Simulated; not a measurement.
Bonds to the group Y in adamantane-like cage (HSi)3(YSi)O6. Gas-phase values, no solvent. Each species was relaxed from one start; no search for lower structures was made at this level. Strings in code marks are SMILES.

Level of theory: the program with CAM-B3LYP-D3(BJ)/def2-SVP // B3LYP-D3(BJ)/def2-SVP. All candidates: neutral, multiplicity 1.

* **LUMO**: 2.20 eV
* **HOMO**: -9.75 eV
* **dipole moment**: 1.13 D

Q: Say which member has these values.
(A) adamantane-like cage (HSi)3(tert-butylSi)O6
(B) adamantane-like cage (HSi)3(2,2,2-trifluoroethylSi)O6
(C) adamantane-like cage (HSi)3(methylSi)O6
(D) adamantane-like cage (HSi)3(vinylSi)O6

A: A, adamantane-like cage (HSi)3(tert-butylSi)O6. The others give adamantane-like cage (HSi)3(vinylSi)O6: 0.41 eV, -9.81 eV, 1.27 D; adamantane-like cage (HSi)3(2,2,2-trifluoroethylSi)O6: 1.89 eV, -10.86 eV, 1.88 D; adamantane-like cage (HSi)3(methylSi)O6: 2.23 eV, -10.59 eV, 1.17 D
